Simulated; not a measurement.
Basis sets compared for AsH2(OEt) (C2H7AsO). Total charge 0; singlet. Geometry r2SCAN-D4/def2-SVP. The program on 4 threads of Arm Neoverse V1 on a shared host; times are rough, and most runs start from earlier orbitals.

```xyz
11

As   -0.861   -0.778   -2.073
H    -0.111   -2.030   -2.514
H    -1.984   -1.639   -1.462
O     0.152   -0.588   -0.578
C    -0.175    0.524    0.240
C     0.891    0.646    1.306
H    -0.232    1.459   -0.357
H    -1.172    0.384    0.711
H     0.672    1.489    1.981
H     0.942   -0.277    1.903
H     1.877    0.810    0.844
```

The 6-31G sets use Cartesian d functions.

Binding counts from free atoms (As quartet, H doublet, O triplet, C triplet) in the same basis, without a counterpoise term.

```json
{"level": "HF/6-31G", "functions": "70", "energy (Eh)": "-2388.4217", "HOMO (eV)": "-10.10", "LUMO (eV)": "2.89", "binding per atom (eV)": "2.32", "wall time": "0.4 s"}
{"level": "PBE-D4/def2-SVP", "functions": "109", "energy (Eh)": "-2390.5856", "HOMO (eV)": "-5.62", "LUMO (eV)": "-1.09", "binding per atom (eV)": "3.67", "wall time": "0.95 s"}
{"level": "PBE0-D4/def2-SVP", "functions": "109", "energy (Eh)": "-2390.6661", "HOMO (eV)": "-7.04", "LUMO (eV)": "-0.17", "binding per atom (eV)": "3.60", "wall time": "1.3 s"}
```

Task: Estimate the rows for HF/def2-TZVP, PBE-D4/def2-TZVP, PBE0-D4/def2-TZVP.

Result: 
```csv
level,functions,energy (Eh),HOMO (eV),LUMO (eV),binding per atom (eV),wall time
HF/def2-TZVP,183,-2388.9177,-10.08,2.96,2.53,1.8 s
PBE-D4/def2-TZVP,183,-2391.0443,-5.81,-1.33,3.65,1.5 s
PBE0-D4/def2-TZVP,183,-2391.1212,-7.15,-0.41,3.58,2.3 s
```
